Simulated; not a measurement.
Kr IV, configuration [Ar] 3d10 4s1 4p4 (not the ground configuration). Calculated with a radial shooting solver on a logarithmic mesh with Libxc functionals: scalar-relativistic Kohn-Sham, BLYP, spin-polarised, spherical densities, finite nucleus; open shells are filled with parallel spins first; Fermi nuclear charge, rms radius 4.1884 fm.

Normalised radial functions P(r) = r R(r), r in bohr:

r,4p up
0.001585,0.0006
0.002064,0.0010
0.002688,0.0015
0.0035,0.0025
0.004557,0.0040
0.005934,0.0065
0.007726,0.0105
0.009981,0.0166
0.013,0.0262
0.01692,0.0408
0.02204,0.0623
0.02869,0.0926
0.03736,0.1326
0.04865,0.1807
0.06284,0.2285
0.08183,0.2646
0.1066,0.2636
0.1387,0.1976
0.1807,0.0507
0.2352,-0.1579
0.3063,-0.3563
0.3957,-0.4359
0.5152,-0.3153
0.6709,0.0103
0.8736,0.4305
1.138,0.7716
1.481,0.8817
1.929,0.7261
2.491,0.4417
3.244,0.1859
4.224,0.0503
5.501,0.0077

4p up: eigenvalue -45.095 eV, 2 radial nodes at r = 0.194, 0.666 bohr, <r> = 1.64 bohr, 90 % of the charge inside 2.42 bohr.

Timing: the run behind this took 0.18 s of wall time on one thread (processor not recorded).
